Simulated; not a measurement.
The strontium ion Sr12+, configuration [He] 2s2 2p5 3s2 3p6 3d9 (not the ground configuration). All-electron calculation, scalar-relativistic Kohn-Sham, LDA (Slater exchange, Perdew-Wang correlation), spin-polarised, spherical densities, finite nucleus; open shells are filled with parallel spins first (spin-orbit coupling, left out, can overturn this in heavy ions); Fermi nuclear charge, rms radius 4.224 fm. Program: a radial shooting solver on a logarithmic mesh with Libxc functionals.

X-ray form factor f0, the Fourier transform of the density (f0(0) = 26):

sin(theta)/lambda (1/angstrom),f0 (electrons)
0.05,25.918
0.1,25.674
0.15,25.274
0.2,24.730
0.25,24.056
0.3,23.268
0.4,21.428
0.5,19.373
0.6,17.257
0.8,13.323
1,10.237
1.25,7.697
1.5,6.255
2,4.878

Cost: the run behind this needed 0.1 s of wall time on one thread (processor not recorded).
